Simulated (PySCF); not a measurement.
PySCF was given this input:
```python
from pyscf import gto, scf, mcscf
import numpy

mol = gto.M(
    atom='''
C    -2.684840    1.115260   -0.148514
N    -1.908514    0.039942   -0.726151
C    -2.555899   -1.249142   -0.617459
Si   -0.231245    0.169093   -0.916146
F     0.111627    1.596871   -1.518340
F     0.437706   -1.296435   -2.446335
I     1.163827   -0.146292    1.057605
H    -2.829519    0.971742    0.927590
H    -3.664387    1.148244   -0.629064
H    -2.182255    2.064651   -0.313193
H    -2.692436   -1.541947    0.429036
H    -1.960253   -2.006191   -1.120585
H    -3.536378   -1.199067   -1.094619
''',
    basis='sto-3g',
    charge=0,
    spin=0,
    verbose=4,
)

mf = scf.RHF(mol)
mf.kernel()
mc = mcscf.CASSCF(mf, 2, 2)
mc.fix_spin_(ss=0.0)
mc.kernel()
occ = numpy.linalg.eigvalsh(mc.fcisolver.make_rdm1(mc.ci, mc.ncas, mc.nelecas))[::-1]
ss = mc.fcisolver.spin_square(mc.ci, mc.ncas, mc.nelecas)[0]
print('natural occupations', occ.round(4), ' <S^2>', round(ss, 4))
```

Problem. Estimate the SCF-reference Mulliken (on the basis functions themselves) charges in atom order that CASSCF(2,2)/STO-3G run with PySCF returns for this input.

Solution. C1 -0.09, N2 -0.48, C3 -0.08, Si4 0.99, F5 -0.31, F6 -0.22, I7 -0.21, H8 0.06, H9 0.07, H10 0.07, H11 0.06, H12 0.07, H13 0.07

Problem. Estimate the SCF-reference dipole moment that CASSCF(2,2)/STO-3G returns for this input.

Solution. 2.72 D

Problem. Predict the nuclear repulsion energy from CASSCF(2,2)/STO-3G.

Solution. 784.7851 Eh

Problem. Predict the number of basis functions from CASSCF(2,2)/STO-3G.

Solution. 67

Problem. What total energy does CASSCF(2,2)/STO-3G give?

Solution. -7464.4780 Eh
